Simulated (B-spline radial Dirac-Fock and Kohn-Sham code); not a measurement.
**Ac³¹⁺: scattering cross sections and density moments**

System: Ac³¹⁺, [Kr] 4d10 4f12.

These are calculated numbers from a radial atomic solver; the model is relativistic Hartree-Fock (Dirac-Fock) wave functions, averaged over the configuration.

* Sum of ⟨r⟩: 13.81 bohr
* Sum of ⟨r²⟩: 4.828 bohr²
* Sum of ⟨1/r⟩: 705.45 per bohr
* Langevin diamagnetic susceptibility: -3.82 × 10⁻⁶ cm³/mol
* Lamb shielding (α²/3)Σ⟨1/r⟩: 12520 ppm

Coherent scattering is the Thomson cross section weighted by f₀², without anomalous dispersion; incoherent scattering is Klein-Nishina weighted by S. The Lamb formula is the non-relativistic shielding expression. Electron correlation is left out. A dash stands where the photon energy is too low for the impulse approximation behind that column.

| hν (keV) | coherent (b) | incoherent (b) | incoherent per electron (b) |
| --- | --- | --- | --- |
| 1 | 2229 | – | – |
| 2 | 2203 | – | – |
| 5 | 2033 | – | – |
| 8.0478 | 1768 | – | – |
| 17.4793 | 986.2 | 8.336 | 0.144 |
| 200 | 25.58 | 20.77 | 0.358 |
| 500 | 4.764 | 16.08 | 0.277 |
| 1000 | 1.258 | 12.04 | 0.208 |

Incoherent scattering overtakes coherent scattering between 200 and 500 keV.
